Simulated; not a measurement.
Question: Coulomb parameter of the 6d shell of neutral dubnium in the model configuration [Rn] 5f14 6d1.5 7s2 7p1.5, as a second difference U = [E(n + 0.5) + E(n - 0.5) - 2 E(n)] / (0.5)^2 with all orbitals relaxed. "Bare": the charge of the atom changes with n. "Screened": the 7p shell takes up the change at fixed total charge, which measures U(6d,6d) + U(7p,7p) - 2 U(6d,7p). All-electron calculation, scalar-relativistic Kohn-Sham, PBE, spin-unpolarised, spherical densities, point nucleus. Program: a radial shooting solver on a logarithmic mesh with Libxc functionals. Estimate both.

Answer: U(bare) = 7.226 eV, U(screened by 7p) = 1.350 eV, against the Slater integral F0(6d,6d) = 10.762 eV with frozen orbitals. The step up makes a negative ion, whose loosely bound charge lowers the bare value.

Run times: 5 timed runs behind this took 0.29 to 0.32 s of wall time each (median 0.31 s), on one thread (processor not recorded).
